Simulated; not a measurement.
Mulliken charges of C₂H₄BrFSi, SMILES `F/C(Br)=C\[SiH3]` from ωB97M-V/def2-TZVPP (PBE0-D4/def2-TZVP geometry).

```tsv
atom	x (Å)	y (Å)	z (Å)	charge (e)
F1	0.587	-1.933	-0.259	-0.157
C2	1.200	-0.816	0.108	0.153
Br3	3.014	-1.124	0.466	0.006
C4	0.571	0.342	0.198	-0.267
Si5	-1.245	0.525	-0.184	0.208
H6	1.162	1.195	0.506	0.115
H7	-2.059	-0.357	0.691	-0.016
H8	-1.524	0.182	-1.602	-0.017
H9	-1.617	1.941	0.060	-0.025
```

Q: By hand: the dipole of these point charges (1 e Å = 4.8032 D).

A: Σ q r = (-0.069, 0.281, 0.042) e Å, of length 0.292 e Å = 1.40 D.

Q: How does the dipole of the full density compare? (Best estimate.)

A: The calculation gave: (0.025, 0.204, 0.047) e Å, 1.01 D; the point charges give 1.39 times that, at 21° from its direction.

Point charges leave out the atoms' own dipoles, such as those of lone pairs, and Mulliken's split depends on the basis, so the two needn't agree.

Wall times of runs on this molecule (9 atoms): PBE0-D4/def2-TZVPP single point, 2.3 s; PBE0-D4/def2-TZVP vibrational analysis, 2.6 min. They ran on 4 threads of Intel Xeon Platinum 8488C (where recorded). Some hosts were shared, and the program was a development build.
